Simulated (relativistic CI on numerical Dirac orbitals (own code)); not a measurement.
# One change at a time: Mt⁹⁹⁺

Base calculation: Dirac-Coulomb-Breit CI, separate exchange-only KLI orbitals for each configuration, QED by a radiative potential, unscaled Slater integrals.

Configurations in the expansion (outside the closed core 1s2): 2s2 2p6, 2s2 2p5 3s, 2s2 2p5 3p, 2s2 2p5 3d, 2s 2p6 3s, 2s2 2p5 4s, 2s 2p6 3p, 2s2 2p5 4p, 2s2 2p4 3s2, 2s2 2p5 4d, 2s2 2p5 4f, 2s 2p6 3d, 2s2 2p4 3s 3p, 2s2 2p5 5s, 2s2 2p4 3s 3d, 2s2 2p5 5p, 2s2 2p4 3p2, 2s2 2p5 5d, 2s2 2p5 5f, 2s2 2p5 5g, 2s2 2p4 3p 3d, 2s2 2p4 3d2, 2s 2p5 3s2, 2s 2p6 4s, 2s 2p6 4p, 2s 2p5 3s 3p, 2s 2p6 4d, 2s 2p6 4f, 2s 2p5 3s 3d, 2s 2p5 3p2, 2s 2p5 3p 3d, 2s 2p6 5s, 2s 2p6 5p, 2s 2p6 5d, 2s 2p6 5f, 2s 2p6 5g. Levels of other configurations are missing.

The lowest level and the first level of each name with at least 55 % of one term (blank where a level has no safe partner in the second run):

| Level | Base (eV) | Shift (eV) |
| --- | --- | --- |
| 2s2 2p6 1S_0 | 0.0 | 0.0 |
| 2s2 2p5 3s 3P°_2 | 17453.5 | +1.1 |
| 2s2 2p5 3s 1P°_1 | 17469.7 | +1.1 |
| 2s2 2p5 3p 3D_3 | 20403.6 | +1.1 |
| 2s2 2p5 3p 1P_1 | 20406.0 | +1.1 |
| 2s2 2p5 3p 3P_2 | 20428.4 | +1.1 |
| 2s2 2p5 3p 1S_0 | 20530.9 | +1.1 |
| 2s2 2p5 3d 3P°_0 | 20667.6 | +1.1 |
| 2s2 2p5 3d 3P°_1 | 20680.6 | +1.1 |
| 2s2 2p5 3d 3F°_4 | 21178.0 | +1.1 |
| 2s2 2p5 3d 3D°_3 | 21208.4 | +1.1 |
| 2s2 2p5 3d 1P°_1 | 21249.8 | +1.1 |
| 2s2 2p5 4s 3P°_2 | 26404.3 | +1.5 |
| 2s2 2p5 4s 1P°_1 | 26409.5 | +1.5 |

At this charge energies of transitions that change n are usually good to better than 1 %, and those within a shell (Δn = 0) to a few per cent.

**Question.** One thing was changed in a second run, which moved the levels as shown. Which?
A. QED terms removed
B. Breit term removed
C. configuration mixing switched off
D. P86 correlation estimate
E. one mean potential for all configurations

**Answer.** D. P86 correlation estimate. A correlation estimate moves all levels of a configuration together before mixing; mixed levels move by a weighted share.

LS names give the leading component of a level, which can be under half, so a name can repeat, a term be missing and a line seem to break the LS rules.

Of two timed runs behind this, the shorter took 4.2 s of wall time and the longer 4.3 s, on one thread (processor not recorded).
